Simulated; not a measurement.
All-electron atom: the berkelium ion Bk76+ in [Ar] 3d3. All-electron calculation, scalar-relativistic Kohn-Sham, BLYP, spin-polarised, spherical densities, finite nucleus; open shells are filled with parallel spins first (spin-orbit coupling, left out, can overturn this in heavy ions); Fermi nuclear charge, rms radius 5.82 fm (estimated from 0.836 A^(1/3) + 0.57 fm). Program: a radial shooting solver on a logarithmic mesh with Libxc functionals.

Normalised radial functions P(r) = r R(r), r in bohr:

| r | 2p up | 3p down |
|---|---|---|
| 0.0006419 | 0.0241 | 0.0137 |
| 0.0007966 | 0.0339 | 0.0193 |
| 0.0009808 | 0.0471 | 0.0268 |
| 0.001217 | 0.0662 | 0.0377 |
| 0.001511 | 0.0929 | 0.0529 |
| 0.001875 | 0.1304 | 0.0741 |
| 0.002309 | 0.1803 | 0.1025 |
| 0.002865 | 0.2518 | 0.1429 |
| 0.003556 | 0.3504 | 0.1986 |
| 0.004413 | 0.4849 | 0.2742 |
| 0.005434 | 0.6587 | 0.3714 |
| 0.006744 | 0.8969 | 0.5036 |
| 0.00837 | 1.2063 | 0.6731 |
| 0.01039 | 1.5965 | 0.8826 |
| 0.01279 | 2.0508 | 1.1189 |
| 0.01587 | 2.5924 | 1.3851 |
| 0.0197 | 3.1709 | 1.6394 |
| 0.02445 | 3.7216 | 1.8231 |
| 0.0301 | 4.1362 | 1.8542 |
| 0.03736 | 4.3355 | 1.6374 |
| 0.04637 | 4.1997 | 1.0813 |
| 0.05755 | 3.6897 | 0.1671 |
| 0.07142 | 2.8733 | -0.9940 |
| 0.08794 | 1.9628 | -2.0956 |
| 0.1091 | 1.1042 | -2.8703 |
| 0.1355 | 0.4957 | -2.9840 |
| 0.1681 | 0.1684 | -2.4276 |
| 0.207 | 0.0430 | -1.5574 |
| 0.2569 | 0.0069 | -0.7338 |
| 0.3188 | 0.0006 | -0.2430 |
| 0.3957 | 0.0000 | -0.0529 |

2p up: eigenvalue -26796 eV, 0 radial nodes, <r> = 0.0496 bohr, 90 % of the charge inside 0.0812 bohr. 3p down: eigenvalue -10732.7 eV, 1 radial node at r = 0.0595 bohr, <r> = 0.134 bohr, 90 % of the charge inside 0.199 bohr.

Timing: the calculation behind this took 0.14 s (wall time) on one thread (processor not recorded).
